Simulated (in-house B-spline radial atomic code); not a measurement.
## Db IV (Db3+): [Kr] 4d10 4f14 5s2 (5p1/2)1 (5p3/2)4 5d10 5f14 6s2 6p6 6d1 7s2 (with a hole in an inner shell)

Computed with an all-electron radial atomic-structure program (B-spline basis): Dirac-Hartree-Fock, average of the jj configuration, Fermi nucleus of rms radius 5.95995 fm.

Screening seen three ways: the hydrogenic charge with the same mean radius, Z_r = [3n² - l(l+1)]/(2<r>), the one with the same energy, Z_e = n√(-2ε), and Slater's rules. Values are occupation-weighted means over j. An effective charge above Z reflects the relativistic contraction of the inner shells.

| shell | electrons | ε (eV) | <r> (bohr) | Z_r | Z_e | Slater |
| --- | --- | --- | --- | --- | --- | --- |
| 1s | 2 | -162100 | 0.01106 | 135.63 | 109.15 | 104.70 |
| 2s | 2 | -32196 | 0.04546 | 131.99 | 97.29 | 100.85 |
| 2p | 6 | -26138 | 0.04407 | 113.45 | 87.66 | 100.85 |
| 3s | 2 | -8595.5 | 0.1194 | 113.07 | 75.40 | 93.75 |
| 3p | 6 | -6916 | 0.1256 | 99.53 | 67.64 | 93.75 |
| 3d | 10 | -5396.2 | 0.1174 | 89.44 | 59.75 | 83.85 |
| 4s | 2 | -2443.9 | 0.2568 | 93.45 | 53.61 | 77.25 |
| 4p | 6 | -1882.4 | 0.2795 | 82.28 | 47.05 | 77.25 |
| 4d | 10 | -1315.4 | 0.2918 | 71.96 | 39.33 | 65.85 |
| 4f | 14 | -813.28 | 0.2801 | 64.26 | 30.93 | 54.45 |
| 5s | 2 | -634.84 | 0.5185 | 72.32 | 34.15 | 47.70 |
| 5p | 5 | -431.95 | 0.5954 | 61.30 | 28.17 | 47.70 |
| 5d | 10 | -248.75 | 0.6749 | 51.12 | 21.38 | 34.85 |
| 6s | 2 | -135.54 | 1.102 | 49.00 | 18.94 | 16.20 |
| 6p | 6 | -82.913 | 1.346 | 39.37 | 14.81 | 16.20 |
| 5f | 14 | -73.933 | 0.8598 | 36.64 | 11.66 | 23.45 |
| 6d | 1 | -37.112 | 1.923 | 26.52 | 9.91 | 6.00 |
| 7s | 2 | -33.702 | 2.593 | 28.35 | 11.02 | 6.00 |

The least bound orbital is 7s1/2 at -33.7 eV, and it is also the most diffuse (<r> = 2.593 bohr). The part-filled 5p shell lies below the filled 7s shell in orbital energy.

For the 1s electron the small component carries 17.5 % of the norm, the zero-frequency Breit interaction raises the level by 822.1 eV, self-energy by 616.3 eV, and vacuum polarisation lowers it by 191 eV.

Cost: the run behind this took 1.8 s on one thread (processor not recorded).
